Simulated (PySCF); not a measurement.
# What settings do to a single point of Tl(CH3)2(OH)

The sound run of Tl(CH3)2(OH) (singlet) uses PySCF 2.14.0, RKS PBE, Tl def2-SVP with ECP60, C def2-SVP, H def2-SVP, O def2-SVP; non-relativistic Hamiltonian with scalar-relativistic core potentials where named; density fitting; no spin-orbit coupling, grid (50, 194), threshold 1e-8 Eh and 55 cycles, at the relaxed geometry:

```xyz
11

Tl    0.0261    0.1030    0.0469
C     2.1604   -0.5015    0.0566
H     2.4827   -0.6099   -0.9963
H     2.7609    0.2805    0.5566
H     2.2552   -1.4661    0.5876
C    -1.5028    1.6923   -0.0070
H    -1.9244    1.6989   -1.0293
H    -2.2832    1.3999    0.7184
H    -1.0740    2.6793    0.2416
O    -1.2434   -1.6364    0.1107
H    -0.6853   -2.4384    0.1044
```

There Tl1 has a Mulliken charge of 0.33 e and the dipole about the centre of mass is 2.78 D. Each run below changes one thing and starts from free metal ions and neutral atoms unless it says otherwise; with 55 cycles, smearing, a level shift and second-order steps follow where DIIS fails, and their cycles count. Energy shifts count from the sound run.

```
                                                       change    outcome  cycles  energy shift (eV)  largest force component (eV/Å)  charge on Tl1 (e)  dipole about the centre of mass (D)
                          spin (2S) set to 3, limit 93 cycles    refused       –                  –                               –                  –                                    –
start from a density of up to 30 smeared cycles (not counted)  converged       9             0.0000                            0.01               0.33                                 2.78
```

Q: One further run converged with energy shift (eV) 0.96, largest force component (eV/Å) 3.12, charge on Tl1 (e) 0.25, dipole about the centre of mass (D) 2.51. Which change was it?
A. grid (99, 590)
B. all coordinates × 0.94
C. C2 put 0.8 Å from Tl1, limit 83 cycles

A: B.

Q: And the other changes listed?

A: 
```json
{"change": "grid (99, 590)", "outcome": "converged", "cycles": "10", "energy shift (eV)": "-0.0003", "largest force component (eV/Å)": "0.02", "charge on Tl1 (e)": "0.33", "dipole about the centre of mass (D)": "2.78"}
{"change": "C2 put 0.8 Å from Tl1, limit 83 cycles", "outcome": "converged", "cycles": "15", "energy shift (eV)": "192.82", "largest force component (eV/Å)": "862.10", "charge on Tl1 (e)": "0.89", "dipole about the centre of mass (D)": "3.63"}
```

Unsound on purpose, so not properties of the compound: C2 put 0.8 Å from Tl1, limit 83 cycles.

Forces carry noise of the integration grid, about 0.01 to 0.03 eV/Å.

No frequency check is given that shows the relaxed geometry to be a minimum.

Time and hardware: 6 of the runs behind this (PySCF; inputs of 11 atoms) needed 5.1 s to 2.6 min of wall time each (median 19 s), on 2 threads of Arm Neoverse V1. The hosts were shared, so the times are rough.
